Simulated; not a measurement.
Reactions of AlH9OSi3 (`[AlH2][SiH]([SiH3])O[SiH3]`).

Program: an electronic-structure code. Geometries: PBE0-D4/def2-TZVP. ΔE: electronic, gas phase. CBS: MP2 limit from def2 TZ/QZ plus the TZ coupled-cluster correction, frozen cores. This one scheme is used for every species, atoms too. DFT in def2-TZVPP. Open shells (•) are unrestricted, without spin–orbit coupling. Spin–orbit coupling would lower the free atoms: a little for Al, O, Si. Bonds to As are less sure, by a few kJ/mol each and by 10 to 20 or more in all where they break to atoms, as the def2 sets lack core-valence functions. Scalar relativity is left out up to krypton. One conformer a species, not always the lowest. Close contacts that the SMILES don't draw, and that count in the energies: Cl···Al 2.56 Å in `[AlH2][SiH]([SiH3])CCl`.

```csv
reaction,ωB97X-V (kcal/mol),MP2/CBS(def2) (kcal/mol),CCSD(T)/CBS(def2) (kcal/mol)
`[AlH2][SiH]([SiH3])O[SiH3]` + `O[AsH2]` → `[SiH3]O[AsH2]` + `[AlH2][SiH2]O[SiH3]`,-20.9,-23.0,-21.2
`[AlH2][SiH]([SiH3])O[SiH3]` + H–F → `F[SiH]([SiH3])O[SiH3]` + `[AlH3]`,-36.5,-36.2,-34.9
`[AlH2][SiH]([SiH3])O[SiH3]` + BH₃ → `B[SiH]([SiH3])O[SiH3]` + `[AlH3]`,3.0,3.6,3.5
`[AlH2][SiH]([SiH3])O[SiH3]` + `C[SiH2]N` → `C[SiH2][NH][AlH2]` + `[SiH3]O[SiH2][SiH3]`,-26.5,-29.1,-27.1
`[AlH2][SiH]([SiH3])O[SiH3]` + H₂ → `[AlH2][SiH2][SiH3]` + silanol,14.5,16.4,15.1
`[AlH2][SiH]([SiH3])O[SiH3]` → Al• + 9 H• + O• + 3 Si•,1016.4,1006.6,1010.2
`[AlH2][SiH]([SiH3])O[SiH3]` + `FCSS` → `FC([SiH3])SS` + `[AlH2][SiH2]O[SiH3]`,5.2,3.6,4.9
`[AlH2][SiH]([SiH3])O[SiH3]` → `[AlH2][SiH3]` + `[SiH]O[SiH3]`,45.8,46.6,43.8
`[AlH2][SiH]([SiH3])O[SiH3]` + H₂O → `O[SiH]([SiH3])O[SiH3]` + `[AlH3]`,-25.5,-26.0,-24.3
`[AlH2][SiH]([SiH3])O[SiH3]` + `CCl` → `[AlH2][SiH]([SiH3])CCl` + silanol,18.5,17.3,18.0
```

Largest T1 diagnostic: 0.018, for Al•.

Wall-clock times of runs on species here (2 to 14 atoms): PBE0-D4/def2-TZVPP single point (23 runs), 0.05 to 10 s each on 2 to 4 threads; PBE0-D4/def2-TZVP vibrational analysis (19 runs), 0.15 s to 3.5 min each on 2 to 4 threads, plus one NVIDIA H100 GPU for one of the runs. They ran on various AMD EPYC, Arm Neoverse and Intel Xeon processors (where recorded). Some hosts and some GPUs were shared with other jobs. The program was a development build.
